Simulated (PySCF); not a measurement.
**Fr⁺ (francium, charge +1) across methods**

[Rn], closed-shell 1S. Calculation: PySCF 2.14, in ANO-RCC-VTZP (9s8p5d3f2g, 97 functions); scalar relativity by spin-free X2C-1e.

```json
{"method": "UHF", "E (hartree)": "-24257.39763", "mean ε 5d (eV)": "-74.157", "mean ε 6s (eV)": "-41.723", "mean ε 6p (eV)": "-21.906", "Σ⟨r²⟩ (bohr²)": "65.59", "⟨S²⟩": "0.000"}
{"method": "r2SCAN", "E (hartree)": "-24264.06", "mean ε 5d (eV)": "-63.854", "mean ε 6s (eV)": "-34.270", "mean ε 6p (eV)": "-17.878", "Σ⟨r²⟩ (bohr²)": "65.29", "⟨S²⟩": "0.000"}
{"method": "PBE0", "E (hartree)": "-24263.89", "mean ε 5d (eV)": "-65.793", "mean ε 6s (eV)": "-35.855", "mean ε 6p (eV)": "-18.852", "Σ⟨r²⟩ (bohr²)": "65.23", "⟨S²⟩": "0.000"}
{"method": "LDA", "E (hartree)": "-24250.01", "mean ε 5d (eV)": "-62.717", "mean ε 6s (eV)": "-33.797", "mean ε 6p (eV)": "-17.679", "Σ⟨r²⟩ (bohr²)": "65.35", "⟨S²⟩": "0.000"}
{"method": "PBE", "E (hartree)": "-24264.28", "mean ε 5d (eV)": "-62.575", "mean ε 6s (eV)": "-33.486", "mean ε 6p (eV)": "-17.475", "Σ⟨r²⟩ (bohr²)": "65.37", "⟨S²⟩": "0.000"}
```

Spin-orbit coupling, which splits the p, d and f shells strongly at this Z, is absent.
